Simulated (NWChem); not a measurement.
System: CH$_{3}$BO; SMILES of its parts B.[C-]#[O+]

Input file for NWChem:

```
start job
memory heap 200 mb stack 900 mb global 1100 mb
geometry units angstroms noautosym nocenter noautoz
  B      0.000000     0.000000    -1.333646
  H     -0.258965    -1.152049    -1.641191
  H     -0.868221     0.800295    -1.641191
  H      1.127186     0.351754    -1.641191
  O      0.000000     0.000000     1.317546
  C      0.000000     0.000000     0.185630
end
basis spherical
  * library 6-311g**
end
dft
  xc bhlyp
  iterations 150
end
tddft
  cis
  ecut -5.9
  nroots 6
  notriplet
end
task tddft energy
```

Geometry: optimised at PBE0/def2-SVP.

Core excitations by TDA in a window of 1s orbitals, non-relativistic and unshifted: absolute energies depend strongly on the exact-exchange share.

Question: What results follow from this input? (BHandHLYP/6-311G** (spherical d), restricted-window TDA.) Quantities: first 1s excitation (eV); dipole oscillator strength of the first; first state with f > 0.002 (eV); dipole oscillator strength of that state.

Answer: 
- first 1s excitation (eV) = 187.2
- dipole oscillator strength of the first = 0.0002
- first state with f > 0.002 (eV) = 190.6
- dipole oscillator strength of that state = 0.0064
